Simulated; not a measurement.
Species: C$_{3}$H$_{7}$Cl, charge 0, singlet. C3H7Cl (2-chloropropane, SMILES CC(C)Cl).
B3LYP-D3(BJ)/def2-TZVP minimum from the program:
```xyz
11

C     -1.0110    -1.3096    -0.1163
C      0.0266    -0.2759    -0.5061
C      1.4538    -0.7411    -0.2964
Cl    -0.2545     1.2498     0.4621
H     -0.9023    -1.5876     0.9329
H     -0.8774    -2.2069    -0.7262
H     -2.0213    -0.9336    -0.2716
H     -0.1216     0.0401    -1.5375
H      1.6232    -1.0052     0.7483
H      1.6417    -1.6259    -0.9103
H      2.1671     0.0324    -0.5778
```

Total energies in hartree. Open shells are spin-unrestricted; no spin-orbit coupling. Correlated methods leave the cores frozen. No relativity. Where a partner has so few electrons that a lower coupled-cluster level is exact, that level stands in.

```csv
species,HF/cc-pV(T+d)Z,CCSD(T)/cc-pV(T+d)Z,HF/cc-pV(Q+d)Z,CCSD(T)/cc-pV(Q+d)Z,CCSD(T)/cc-pV(D+d)Z,CCSDT(Q)/cc-pV(D+d)Z
"1: C3H7Cl (2-chloropropane, SMILES CC(C)Cl)",-577.25060,-578.05548,-577.26180,-578.11493,-577.85077,-577.85283
2: C (triplet),-37.69157,-37.78076,-37.69331,-37.78654,-37.76038,-37.76071
3: Cl (doublet),-459.48556,-459.67356,-459.48916,-459.69449,-459.60403,-459.60445
4: H (doublet),-0.49981,-0.49981,-0.49995,-0.49995,-0.49928,-0.49928
```

Q: Work out the enthalpy of formation at 298 K (by atomisation, with harmonic B3LYP-D3(BJ) thermal terms and the atoms' measured values of the G2/97 table; no spin-orbit terms) in kJ/mol: take Hartree-Fock from cc-pV(Q+d)Z, extrapolate the CCSD(T) correlation energy as X^-3 (X = 3, 4), and add CCSDT(Q) - CCSD(T) in cc-pV(D+d)Z. The further terms named in the bracket sum to +1.52057 hartree. 1 hartree = 2625.5 kJ/mol.

A: 
Species 1: correlation (64·(-0.85313) - 27·(-0.80488))/37 = -0.88834; step -0.00206; E1 = -577.26180 + (-0.88834) + (-0.00206) = -578.15220
Species 2: correlation (64·(-0.09323) - 27·(-0.08919))/37 = -0.09618; step -0.00033; E2 = -37.69331 + (-0.09618) + (-0.00033) = -37.78982
Species 3: correlation (64·(-0.20533) - 27·(-0.18800))/37 = -0.21798; step -0.00042; E3 = -459.48916 + (-0.21798) + (-0.00042) = -459.70756
Species 4: correlation (64·(0.00000) - 27·(0.00000))/37 = 0.00000; step +0.00000; E4 = -0.49995 + (0.00000) + (+0.00000) = -0.49995
+1·E1 -3·E2 -1·E3 -7·E4 +1.52057 = -0.05496 hartree = -144.3 kJ/mol. Measured: -34.6 kcal/mol, -144.9 kJ/mol (CRC Handbook, as tabulated in the package chemicals); atomic spin-orbit terms, which the calculations lack, would raise the computed values. The composite differs from it by +0.6 kJ/mol; core, relativistic and spin-orbit terms are not in it.
